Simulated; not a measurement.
**What each rung costs, and what it gives**

Saddle point of C2H7GaO, closed shell (C₂H₇GaO ([CH3][O][GaH][CH3]) → CH₂O ([CH2][O]) + CH₄ + GaH; bonds formed: C2–H5; bonds broken: Ga1–C2, Ga1–O3, C4–H5), PBE0-D4/def2-TZVP structure:

```tsv
atom	x (Å)	y (Å)	z (Å)
Ga1	-0.5908	-0.5605	1.6875
C2	1.4767	-0.1274	-0.1659
O3	-1.6215	0.0972	0.2977
C4	-1.0767	0.4597	-0.8491
H5	0.2167	0.1942	-0.5846
H6	-1.5215	-0.9244	2.9618
H7	1.9409	0.4817	0.6023
H8	1.8215	0.2015	-1.1492
H9	1.7247	-1.1741	-0.0274
H10	-1.2946	-0.1818	-1.7098
H11	-1.0754	1.5339	-1.0632
```

Barriers are electronic and count from the start structure reached by relaxing down the imaginary mode.

Program: an electronic-structure code. Basis: as named in each row. Cores are frozen in the correlated methods. Filled d shells of the heavier atoms are correlated. The def2 sets are not built for correlating such inner shells, so the correlated values are less sure here. B3LYP uses VWN-RPA correlation. Extrapolation: Hartree–Fock as exp(−7.88 √X), correlation as X^−2.97.

Times are rough, for one single point on 4 threads of a shared host (Intel Xeon Platinum 8375C).

The estimate by CCSD(T) at an estimated basis limit (MP2 extrapolated from triple and quadruple zeta, plus CCSD(T) − MP2 in triple zeta) is 84.86 kcal/mol.

| method | basis | time (s) | barrier (kcal/mol) | method less estimate |
| --- | --- | --- | --- | --- |
| HF | STO-3G | under 1 | 154.25 | 69.39 |
| SPW92 | def2-SVP | under 1 | 64.63 | -20.23 |
| PBE-D4 | def2-SVP | under 1 | 65.14 | -19.72 |
| B3LYP-D4 | 6-31G | under 1 | 80.73 | -4.14 |
| PBE0-D4 | def2-SVP | under 1 | 78.56 | -6.30 |
| SPW92 | def2-TZVPP | 1 | 66.55 | -18.31 |
| PBE-D4 | STO-3G | 1 | 95.43 | 10.57 |
| PBE-D4 | def2-TZVPP | 2 | 66.92 | -17.94 |
| BLYP-D4 | def2-TZVPP | 2 | 65.69 | -19.17 |
| BHLYP-D4 | def2-TZVPP | 2 | 91.53 | 6.66 |
| B3LYP-D4 | def2-TZVPP | 2 | 76.36 | -8.50 |
| PBE0-D4 | def2-TZVPP | 2 | 79.74 | -5.12 |
| CAM-B3LYP-D4 | def2-TZVPP | 3 | 86.53 | 1.67 |
| r2SCAN-D4 | def2-TZVPP | 3 | 75.24 | -9.62 |
| wB97M-V | def2-SVP | 3 | 87.00 | 2.14 |
| r2SCAN0-D4 | def2-TZVPP | 3 | 84.73 | -0.13 |
| RPA on PBE | def2-TZVPP | 4 | 81.82 | -3.04 |
| CCSD(T) | def2-SVP | 6 | 83.96 | -0.90 |
| wB97X-V | def2-TZVPP | 6 | 92.10 | 7.24 |
| wB97M-V | def2-TZVPP | 6 | 88.17 | 3.31 |
| B2PLYP | def2-TZVPP | 6 | 81.08 | -3.78 |
| PBE-QIDH | def2-TZVPP | 6 | 89.11 | 4.25 |
| B97M-V | def2-TZVPP | 6 | 77.25 | -7.62 |
| MP2 | def2-QZVPP | 24 | 85.53 | 0.67 |
| CCSD(T) | def2-TZVPP | 87 | 85.36 | 0.50 |

All methods are single points on the PBE0-D4 structures.

T1 diagnostic: at most 0.020. The restricted Hartree–Fock reference is unstable towards an unrestricted one at one or more of these structures. A large double-excitation amplitude points to some diradical character; no triplet was computed.

Labels in which every atom is bracketed show which atoms are joined, not bond orders.
